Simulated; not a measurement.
A structure relaxed at r2SCAN-D4/def2-SVP, charge 0, singlet:

Cartesian coordinates in Å:
```
Cu 1.306 1.645 -0.449
C 0.174 0.259 -0.034
N -0.708 0.157 1.007
C -1.402 -1.040 1.013
C -0.954 -1.739 -0.069
N -0.007 -0.935 -0.677
H -0.818 0.897 1.689
H -2.143 -1.293 1.766
H -1.227 -2.722 -0.444
H 0.514 -1.176 -1.512
O 2.358 3.042 -0.754
H 2.906 2.904 -1.537
```

Task: Give its formula, name or SMILES and point group.

Result: Cu(IH)(OH) (C₃H₅CuN₂O). Point group Cs (tolerance 0.1 Å).

Task: Summarise the bond lengths by kind (pairs closer than 1.2 times the sum of covalent radii, bridged metal pairs left out).

Result: 4 × C–N 1.37 to 1.38 Å; 1 × C–Cu 1.84 Å; 1 × C–C 1.36 Å; 1 × Cu–O 1.77 Å; 2 × C–H 1.09 Å; 2 × H–N 1.01 Å; 1 × H–O 0.97 Å. The metal has 2 neighbours: C 1.84 Å, O 1.77 Å.

The r2SCAN-D4/def2-SVP relaxation behind this (12 atoms in its input) needed 12 s of wall time on 4 threads of Intel Xeon Platinum 8223CL. The host was shared with other jobs. The program was a development build.
